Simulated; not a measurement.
Q: Db3+, configuration [Rn] 5f14 6d2. All-electron calculation, non-relativistic Kohn-Sham, TPSS, spin-polarised, spherical densities, point nucleus; open shells are filled with parallel spins first (spin-orbit coupling, left out, can overturn this in heavy ions); meta-GGA in the generalised Kohn-Sham scheme; relativity is left out, which matters for an element this heavy. Program: a radial shooting solver on a logarithmic mesh with Libxc functionals. Some entries of the table are withheld. Estimate them.

orbital  occ.  eigenvalue (Ry)  <r^2> (bohr^2)
1s down     1        -9721.858       0.0002764
1s up       1        -9721.857       0.0002764
2s up       1        -1733.097        0.004202
2s down     1        -1733.093        0.004202
2p up       3        -1683.932        0.003075
2p down     3        -1683.928        0.003075
3s up       1        -457.3792         0.02481
3s down     1        -457.3784         0.02481
3p up       3        -432.6735         0.02249
3p down     3        -432.6727         0.02249
3d up       5        -386.6636         0.01681
3d down     5        -386.6612         0.01681
4s up       1        -124.9751          0.1063
4s down     1        -124.9736          0.1063
4p up       3        -113.0208          0.1053
4p down     3        -113.0188          0.1053
4d up       5        -90.64789          0.1013
4d down     5        -90.64488          0.1012
4f up       7        -59.27522         0.08843
4f down     7        -59.27221         0.08843
5s up       1        -29.65728          0.4204
5s down     1        -29.65198          0.4205
5p up       3        -24.63340          0.4481
5p down     3        -24.62851          0.4481
5d up       5        -15.62752          0.5235
5d down     5        -15.62234          0.5233
6s up       1              (1)           2.073
6s down     1              (2)           2.049
5f up       7         -4.59672          0.8463
5f down     7         -4.58013          0.8382
6p up       3              (3)           2.533
6p down     3              (4)           2.507
6d up       2         -2.15162           4.510
6d down     0         -2.04378           4.564

A: 
(1) 6s up eigenvalue (Ry): -5.77564
(2) 6s down eigenvalue (Ry): -5.69841
(3) 6p up eigenvalue (Ry): -4.31351
(4) 6p down eigenvalue (Ry): -4.22044

The calculation behind this needed 0.23 s of wall time on one thread (processor not recorded).
